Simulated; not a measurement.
Input (B3LYP-D3(BJ)/def2-TZVP):

Input:
```yaml
crystal:
  periodic: [false, false, false]
  atoms:
    - {symbol: Se, position_ang: [-0.47600965, 0.32931885, 0.13063875]}
    - {symbol: F, position_ang: [-1.15793650, -1.41958009, 0.18986574]}
    - {symbol: F, position_ang: [0.61245300, 1.66067168, -0.62372545]}
    - {symbol: F, position_ang: [1.04655258, -0.50032505, 0.30170411]}
basis:
  gaussian:
    orbitals: def2-TZVP
hamiltonian:
  xc: b3lyp
  dispersion: d3bj
magnetization: {spin_polarized: true, initial_magnetization: 1}
relax: {f_tol: 0.002, max_steps: 150}
```

Output:

```
Functional definition: B3LYP
integrals: 0.05 GiB planned
877 factors; their error is unknown
mean field: 0.74 GiB planned
mean field evaluation 1: about -73495.9441 eV, gradient 4.7e1 eV
mean field evaluation 2: about -73458.8193 eV, gradient 1.2e2 eV
mean field evaluation 4: about -73502.6871 eV, gradient 8.7e0 eV
mean field evaluation 8: about -73503.2494 eV, gradient 2.6e-1 eV
mean field evaluation 16: about -73503.2495 eV, gradient 1.2e-4 eV
mean field -73503.24953668 eV, -2701.1945981810 hartree, gradient 3.2e-5 eV, S^2 0.753334; 0 other end points of the search recorded, 0 dependent functions left out
the calculation of the forces begins
reference -73503.24969952 eV, -2701.1946041652 hartree; 31, 30 occupied and 110, 111 virtual orbitals, 877 factors
relax step   1: F+E_penalty+E_count = -73503.33766659 eV  Δ(F+E_penalty+E_count) = +0.000e0 eV  max|allowed force component| = 1.515e0 eV/Å  Δτ_max = 0.0000 Å  (32 SCF iters, accepted)
these checks for a lower state are left out or cut short: starts, cluster_reference, orbital_swaps, neighbouring_geometries, increment
integrals: 0.05 GiB planned
877 factors; their error is unknown
mean field: 0.74 GiB planned
mean field -73503.39472457 eV, -2701.1999337377 hartree, gradient 2.4e-5 eV, S^2 0.753262; 0 other end points of the search recorded, 0 dependent functions left out
the calculation of the forces begins
reference -73503.39488656 eV, -2701.1999396907 hartree; 31, 30 occupied and 110, 111 virtual orbitals, 877 factors
relax step   2: F+E_penalty+E_count = -73503.48268060 eV  Δ(F+E_penalty+E_count) = -1.450e-1 eV  max|allowed force component| = 5.456e-1 eV/Å  Δτ_max = 0.0816 Å  (39 SCF iters, accepted)
these checks for a lower state are left out or cut short: starts, cluster_reference, orbital_swaps, neighbouring_geometries, increment
integrals: 0.05 GiB planned
877 factors; their error is unknown
mean field: 0.74 GiB planned
mean field evaluation 32: about -73503.4195 eV, gradient 1.8e-5 eV
mean field -73503.41949143 eV, -2701.2008439031 hartree, gradient 1.8e-5 eV, S^2 0.753254; 0 other end points of the search recorded, 0 dependent functions left out
the calculation of the forces begins
reference -73503.41965259 eV, -2701.2008498253 hartree; 31, 30 occupied and 110, 111 virtual orbitals, 877 factors
relax step   3: F+E_penalty+E_count = -73503.50765807 eV  Δ(F+E_penalty+E_count) = -2.498e-2 eV  max|allowed force component| = 1.219e-1 eV/Å  Δτ_max = 0.0334 Å  (35 SCF iters, accepted)
these checks for a lower state are left out or cut short: starts, cluster_reference, orbital_swaps, neighbouring_geometries, increment
integrals: 0.05 GiB planned
877 factors; their error is unknown
mean field: 0.74 GiB planned
mean field -73503.42688185 eV, -2701.2011154960 hartree, gradient 2.4e-5 eV, S^2 0.753380; 0 other end points of the search recorded, 0 dependent functions left out
the calculation of the forces begins
reference -73503.42704534 eV, -2701.2011215040 hartree; 31, 30 occupied and 110, 111 virtual orbitals, 877 factors
relax step   4: F+E_penalty+E_count = -73503.51506299 eV  Δ(F+E_penalty+E_count) = -7.405e-3 eV  max|allowed force component| = 2.053e-2 eV/Å  Δτ_max = 0.1763 Å  (39 SCF iters, accepted)
these checks for a lower state are left out or cut short: starts, cluster_reference, orbital_swaps, neighbouring_geometries, increment
integrals: 0.05 GiB planned
877 factors; their error is unknown
mean field: 0.74 GiB planned
mean field -73503.42726975 eV, -2701.2011297508 hartree, gradient 2.5e-5 eV, S^2 0.753353; 0 other end points of the search recorded, 0 dependent functions left out
the calculation of the forces begins
reference -73503.42743151 eV, -2701.2011356956 hartree; 31, 30 occupied and 110, 111 virtual orbitals, 877 factors
relax step   5: F+E_penalty+E_count = -73503.51545665 eV  Δ(F+E_penalty+E_count) = -3.937e-4 eV  max|allowed force component| = 1.339e-1 eV/Å  Δτ_max = 0.0618 Å  (34 SCF iters, accepted)
these checks for a lower state are left out or cut short: starts, cluster_reference, orbital_swaps, neighbouring_geometries, increment
integrals: 0.05 GiB planned
877 factors; their error is unknown
mean field: 0.74 GiB planned
mean field -73503.42780063 eV, -2701.2011492604 hartree, gradient 2.2e-5 eV, S^2 0.753339; 0 other end points of the search recorded, 0 dependent functions left out
the calculation of the forces begins
reference -73503.42796200 eV, -2701.2011551907 hartree; 31, 30 occupied and 110, 111 virtual orbitals, 877 factors
relax step   6: F+E_penalty+E_count = -73503.51600749 eV  Δ(F+E_penalty+E_count) = -5.508e-4 eV  max|allowed force component| = 1.280e-2 eV/Å  Δτ_max = 0.0166 Å  (36 SCF iters, accepted)
these checks for a lower state are left out or cut short: starts, cluster_reference, orbital_swaps, neighbouring_geometries, increment
integrals: 0.05 GiB planned
877 factors; their error is unknown
mean field: 0.74 GiB planned
mean field -73503.42783045 eV, -2701.2011503562 hartree, gradient 2.0e-5 eV, S^2 0.753340; 0 other end points of the search recorded, 0 dependent functions left out
the calculation of the forces begins
reference -73503.42799178 eV, -2701.2011562851 hartree; 31, 30 occupied and 110, 111 virtual orbitals, 877 factors
relax step   7: F+E_penalty+E_count = -73503.51602558 eV  Δ(F+E_penalty+E_count) = -1.809e-5 eV  max|allowed force component| = 1.430e-3 eV/Å  Δτ_max = 0.0014 Å  (35 SCF iters, accepted)
integrals: 0.05 GiB planned
877 factors; their error is unknown
mean field: 0.74 GiB planned
mean field evaluation 64: about -73503.0767 eV, gradient 1.0e-4 eV
mean field -73503.42783045 eV, -2701.2011503562 hartree, gradient 2.0e-5 eV, S^2 0.753340; 1 other end points of the search recorded, 0 dependent functions left out
the calculation of the forces begins
reference -73503.42799178 eV, -2701.2011562851 hartree; 31, 30 occupied and 110, 111 virtual orbitals, 877 factors
Total energy: -73503.51618692 eV, -2701.2043973965 hartree
Atom 0 at    -0.420111     0.256297    -0.024084 Å, force     0.001430    -0.000679     0.000557 eV/Å
Atom 1 at    -1.192836    -1.361216     0.254170 Å, force    -0.000573    -0.000965     0.000119 eV/Å
Atom 2 at     0.560006     1.688815    -0.551474 Å, force     0.000519     0.000925    -0.000380 eV/Å
Atom 3 at     1.078001    -0.513810     0.319871 Å, force    -0.001376     0.000719    -0.000295 eV/Å
Dipole moment:    -0.276583     0.161523     0.009738 e Å
```
